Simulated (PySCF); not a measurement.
Finite-field polarisability of Ga⁻ (gallium, charge -1)

[Ar] 3d10 4s2 4p2, high-spin 3P determinant. All numbers are calculated (PySCF 2.14, a scalar-relativistic core potential, in aug-cc-pwCVDZ-PP with ECP10MDF (6s5p4d1f, 48 functions)). Frozen: 3s2 3p6 3d10. Energy changes in a uniform field (μhartree):

```json
{"axis": "x", "F (au)": "0.0014", "HF": "-104.350", "MP2": "-97.454", "CCSD": "-98.687", "CCSD(T)": "-98.586"}
{"axis": "x", "F (au)": "0.0028", "HF": "-417.263", "MP2": "-389.729", "CCSD": "-394.615", "CCSD(T)": "-394.207"}
{"axis": "y", "F (au)": "0.00076", "HF": "-99.117", "MP2": "-88.823", "CCSD": "-92.997", "CCSD(T)": "-92.804"}
{"axis": "y", "F (au)": "0.00152", "HF": "-398.242", "MP2": "-354.985", "CCSD": "-372.262", "CCSD(T)": "-371.312"}
{"axis": "z", "F (au)": "0.00076", "HF": "-99.117", "MP2": "-88.823", "CCSD": "-92.997", "CCSD(T)": "-92.804"}
{"axis": "z", "F (au)": "0.00152", "HF": "-398.242", "MP2": "-354.985", "CCSD": "-372.262", "CCSD(T)": "-371.312"}
```

Problem. Derive α along x at CCSD(T) from the two fields.

Solution. With ΔE = −αF²/2 − γF⁴/24, α = −(16 ΔE(F) − ΔE(2F))/(6F²) = 100.6 bohr³.

Problem. And the mean polarisability at each level?

Solution. HF 264.0, MP2 238.2, CCSD 248.2, CCSD(T) 247.7 bohr³.

The polarisability of an anion needs two sets of diffuse s and p functions; this basis lacks them, so these values show the method and not the converged property.

A double-zeta set is small for polarisabilities.
